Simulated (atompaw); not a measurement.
## Tb (Z = 65): PAW (atompaw) pseudisation with PBE, scalar-relativistic reference atom.

| Quantity | Value |
| --- | --- |
| Element | terbium (Tb) |
| Generator | atompaw 4.2.0.5 |
| Type | PAW |
| Functional | PBE |
| Relativity | scalar-relativistic |
| Frozen core | [Kr] 4d10 5s2 |
| Valence charge | 17 |
| Reference configuration | 4f9 5p6 5d0.5 6s1.5 6p0 |
| Partial waves | 6s (bound): rc 3.00 bohr; 6s channel at 1.4 Ry: rc 3.00 bohr; 5p (bound): rc 2.60 bohr; 6p (bound, empty): rc 3.00 bohr; 5d (bound): rc 2.65 bohr; 5d channel at 0.65 Ry: rc 2.65 bohr; 4f (bound): rc 0.80 bohr; 4f channel at 2.2 Ry: rc 0.80 bohr |
| Local potential | ultrasoft scheme with l = 4 at 0 Ry, radius 2.25 bohr |
| Core correction | smooth core density matched at 2.60 bohr |
| Augmentation charge | sinc compensation charge, radius 2.60 bohr; PAW radius 3.00 bohr; waves and projectors: custom rrkj gramschmidtortho |

All-electron outer shells of the reference configuration (PBE, scalar-relativistic, ld1.x):

```
shell  level (eV)  outermost node (bohr)  outermost maximum (bohr)
   4d     -146.46                   0.26                      0.55
   5s      -46.97                   0.64                      1.18
   5p      -24.35                   0.69                      1.35
   6s       -3.55                   1.61                      3.54
   4f       -2.56                      –                      0.56
   6p       -1.12                   1.96                      4.96
   5d       -1.07                   0.78                      2.17
```

Problem. Does this generation succeed?

Solution. No. atompaw 4.2.0.5 stopped with "atompaw: The overlap operator has at least one negative eigenvalue!": the overlap operator built from these waves and projectors is not positive definite.

Run time: the atompaw run behind this lasted 49 s of wall time on one thread (processor not recorded).
